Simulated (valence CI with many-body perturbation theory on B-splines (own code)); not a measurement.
Rf XCII: key properties

Calculated by configuration interaction combined with many-body perturbation theory (CI+MBPT): three valence electrons over a frozen Dirac-Fock core [Ne], radial functions for each j: 11 s, 11 p, 9 d, 7 f, 5 g, 2 h, 1 i, with the one-electron correlation potential Σ1 (screened to all orders), the two-electron term Σ2, the three-electron term Σ3, Breit, model QED; selected single and double excitations, second order for the rest (own B-spline code, finite nucleus).

The last digits are not significant, and no measured levels were compared; by estimate large intervals hold to a few tenths of a per cent, small ones and those within an open d or f shell to about a per cent.

Levels are named by their leading jj configuration (3d3/2^4 stands for four electrons in 3d with j = 3/2), which in mixed levels can hold well under half, so a name can repeat and another be missing.

Rates and lifetimes use the calculated energies. Strong lines usually hold to 10 to 20 %, long lifetimes can be off by a factor of two.

**Question.** What is the ground level?

**Answer.** (3s^2 3p1/2) J=1/2, composition 100 % 3s2.3p 2P°, g = 0.622.

**Question.** Among levels below 44860 × 10³ cm⁻¹, which E1 lines absorb most strongly from the ground level?

**Answer.** to (3s^2 3d3/2) J=3/2 at 0.5218 nm, f = 0.973; to (3s 3p1/2 3p3/2) J=1/2 at 0.5329 nm, f = 0.348; to (3s 3p1/2 3p3/2) J=3/2 at 0.5389 nm, f = 0.0743.

**Question.** What is the ionisation energy?

**Answer.** 15985 eV; NIST lists 16000 ± 300 eV (theoretical).

**Question.** Where does the other parity begin?

**Answer.** At (3s 3p1/2^2) J=1/2, 2417.7 × 10³ cm⁻¹.

**Question.** How well does LS coupling describe the low levels?

**Answer.** Among the lowest 20 levels the leading LS term, summed over configurations, holds 60 % on average. For single configurations the figures are 56 % in LS and 92 % in jj coupling. Terms mix most in the J = 5/2 level at 27020 × 10³ cm⁻¹, where the leading one holds 37 %.

The calculation behind this took 98 s of wall time on one thread of Arm Neoverse V1. The host was shared with other jobs.
